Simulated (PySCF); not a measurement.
## A series of related compounds

GIAO PBE0/pcSseg-1 with x2c-TZVPall-2c (s decontracted) on the heavy atoms, X2C, PBE0-D3(BJ)/def2-SVP geometries, gas phase, PySCF. M is the heaviest atom of each compound, L the lightest kind of atom bonded to it; the spin change is spin–orbit less spin-free X2C; one conformer each, equivalent atoms averaged; a dash stands where the basis or a missing run makes a value unusable.

Known, with spin–orbit coupling:
| compound | M | σ(M), ppm | δ(M), ppm (reference) | L | σ(L), ppm | spin change at L, ppm | size of Vzz(M), au | ρ(M) less the first compound's, bohr⁻³ |
| --- | --- | --- | --- | --- | --- | --- | --- | --- |
| SnCl(vinyl)3 | Sn | 3373 | -26 (SnMe4) | C | 40.0 | -2.4 | 3.91 | – |

Fill in the table for: SnCl(OMe)3; SnCl(NCO)3; SnClBr3; SnCl(SiH3)3.

## Answers


```tsv
compound	M	σ(M), ppm	δ(M), ppm (reference)	L	σ(L), ppm	spin change at L, ppm	size of Vzz(M), au	ρ(M) less the first compound's, bohr⁻³
SnCl(OMe)3	Sn	3705	-359 (SnMe4)	O	279.9	+3.0	1.36	-5.5
SnCl(NCO)3	Sn	3768	-422 (SnMe4)	N	212.7	-3.5	0.53	-8.8
SnClBr3	Sn	4084	-738 (SnMe4)	–	–	–	0.07	-1.3
SnCl(SiH3)3	Sn	3417	-69 (SnMe4)	–	–	–	3.53	+3.4
```

Time and hardware: 10 timed runs behind this (inputs of 5 to 17 atoms) needed 77 s to 8.1 min of wall time each (median 3 min), on one thread of various AMD EPYC, Arm Neoverse and Intel Xeon processors. The hosts were shared with other jobs.
